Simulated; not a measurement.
Reaction (substitution at a C–C bond): `[F][Al]([F])[O]CC(F)(F)F` + CH₃NH₂ → `CNC(F)(F)F` + `C[O][Al]([F])[F]`

Gas-phase electronic energies from the program, PBE0-D4/def2-TZVP geometries. CBS: MP2 limit from def2 TZ/QZ plus the TZ coupled-cluster correction, frozen cores. DFT in def2-TZVPP. Each species was taken in one conformer, which may not be the lowest. Close contacts that the SMILES don't draw, and that count in the energies: F···Al 2.03 Å in `[F][Al]([F])[O]CC(F)(F)F`.

`[F][Al]([F])[O]CC(F)(F)F`:

Cartesian coordinates in Å:
```
F 0.936 -2.298 -1.616
Al 0.087 -0.905 -1.486
F -1.256 -0.716 -2.411
O 0.879 0.492 -0.869
C 0.315 1.100 0.234
C -0.217 0.034 1.176
F -1.194 0.420 1.963
F -0.774 -0.991 0.347
F 0.702 -0.580 1.889
H 1.052 1.688 0.792
H -0.530 1.756 -0.018
```

CH₃NH₂:

```xyz
7

C     0.354    0.290   -0.337
N    -0.457   -0.233    0.749
H     0.267   -0.251   -1.291
H     1.405    0.278   -0.042
H     0.086    1.333   -0.520
H    -0.217   -1.196    0.942
H    -1.438   -0.221    0.500
```

`CNC(F)(F)F`:

Cartesian coordinates in Å:
```
C -0.384 -1.191 0.024
N -0.621 0.239 -0.064
C 0.483 1.060 0.135
F 0.972 0.921 1.370
F 0.140 2.336 -0.052
F 1.527 0.820 -0.700
H 0.307 -1.568 -0.738
H -1.339 -1.705 -0.077
H 0.018 -1.429 1.009
H -1.105 0.515 -0.907
```

`C[O][Al]([F])[F]`:

```xyz
8

C    -1.196   -0.367    0.332
O    -0.076   -0.326   -0.509
Al    1.427    0.383   -0.492
F     2.447    0.141   -1.745
F     1.930    1.327    0.749
H    -1.056    0.221    1.246
H    -1.406   -1.402    0.617
H    -2.070    0.023   -0.198
```

| level | ΔE (kcal/mol) |
| --- | --- |
| r2SCAN-D4 | 3.3 |
| ωB97X-V | 2.4 |
| B2PLYP | 1.1 |
| PBE0 | 1.6 |

Task: What does CCSD(T)/CBS give? (Best estimate.)

Result: The calculation gave: +3.6 kcal/mol. The listed levels differ from it by -0.3, -1.2, -2.5, -2.0 kcal/mol.

Largest T1 diagnostic among the species: 0.012.

Leaving LDA and LC-ωPBE aside and taking each functional with its dispersion term where it has one, the values spread over 2.1 kcal/mol, from B2PLYP to r2SCAN-D4. LDA lies +1.5 kcal/mol from PBE without D4. The D4 term adds +1.0 kcal/mol with B3LYP and +0.6 kcal/mol with PBE0; it sums over pairs of atoms, weighted by their polarisabilities, and B3LYP, whose exchange is more repulsive, gets the larger term. At CCSD(T), def2-SVP lies −1.6 kcal/mol from the extrapolated value and def2-TZVPP −0.8 kcal/mol.

B3LYP here is the variant with VWN-RPA as its local correlation; programs differ in this.

CCSD(T)/CBS has its own doubt, a few kJ/mol and more with outer-core shells, so smaller differences from it don't rank the levels.

Wall times of runs on species here (7 to 11 atoms): PBE0-D4/def2-TZVPP single point (4 runs), 1.1 to 13 s each on 2 to 4 threads, plus one NVIDIA H100 GPU for one of the runs; CCSD(T)/def2-SVP single point (4 runs), 0.6 to 15 s each on 2 to 4 threads, plus one NVIDIA H100 GPU for one of the runs; PBE0-D4/def2-TZVP relaxation (4 runs), 4.4 to 42 s each on 2 to 4 threads, plus one NVIDIA H100 GPU for one of the runs; PBE0-D4/def2-TZVP vibrational analysis (3 runs), 25 s to 2.9 min each on 2 to 4 threads. They ran on AMD EPYC 7R13 or Intel Xeon Platinum 8259CL (where recorded). Some hosts and some GPUs were shared with other jobs. The program was a development build.
